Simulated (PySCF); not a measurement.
Several compounds and their computed core spectra got separated.

Method: PySCF, delta-SCF UKS SCAN, pcX-2 on the ionised atom, pcseg-1 elsewhere, spin-free X2C. Geometries: PBE0-D3(BJ)/def2-SVP; isolated species, one conformer each.

Line lists (1s up to Mg, 2p3/2 beyond; areas count atoms within a level, one atom standing for each set equivalent by bonding):
1. C 1s: 292.44 (area 2), 293.41 (area 1), 295.92 (area 1) eV; O 1s: 539.07 eV; F 1s: 692.39 (area 1), 692.90 (area 1) eV
2. B 1s: 195.91 eV; C 1s: 290.49 (area 1), 290.52 (area 1) eV; P 2p3/2: 136.43 eV
3. C 1s: 289.57 (area 1), 289.80 (area 1), 289.80 (area 1), 289.89 (area 1), 290.75 (area 1), 290.76 (area 1) eV; Si 2p3/2: 106.40 eV; P 2p3/2: 136.12 eV

Structures:
A. `Cc1cc([SiH3])c(C)[pH]1`
B. `C#CBP`
C. `COC(F)(CF)OC`

Which list belongs to which compound?

- 1 = C: no other candidate has this set of levels. C 1s: 292.44 methoxy carbon (×2), 293.41 sp3 C–F carbon, 295.92 sp3 carbon bearing two oxygens; O 1s: 539.07 ether oxygen (×2); F 1s: 692.39 alkyl fluorine, 692.90 alkyl fluorine.
- 2 = B: no other candidate has this set of levels. B 1s: 195.91 three-coordinate boron; C 1s: 290.49 alkyne carbon, 290.52 terminal alkyne carbon; P 2p3/2: 136.43 three-coordinate phosphorus.
- 3 = A: no other candidate has this set of levels. C 1s: 289.57 unsaturated ring carbon, 289.80 unsaturated ring carbon, 289.80 unsaturated ring carbon, 289.89 unsaturated ring CH carbon, 290.75 carbon bonded to C and 3 H, 290.76 carbon bonded to C and 3 H; Si 2p3/2: 106.40 SiH3 silicon; P 2p3/2: 136.12 ring phosphorus.

Spin–orbit coupling isn't in the SCF: each 2p doublet comes from a relaxed spin-free hole plus a matrix of the shell (mean-field spin–orbit coupling and the ground-state 2p splitting), with 2p3/2 averaged over its two sublevels. 3 of these hole states are spin-contaminated (⟨S²⟩ up to 0.93, against 0.75; counted from 0.85) and less certain.

Time and hardware: 3 timed runs behind this (inputs of 8 to 19 atoms) took 20 s to 3.2 min of wall time each, on one thread of Arm Neoverse V2 (where recorded). Some hosts were shared, so the times are rough.
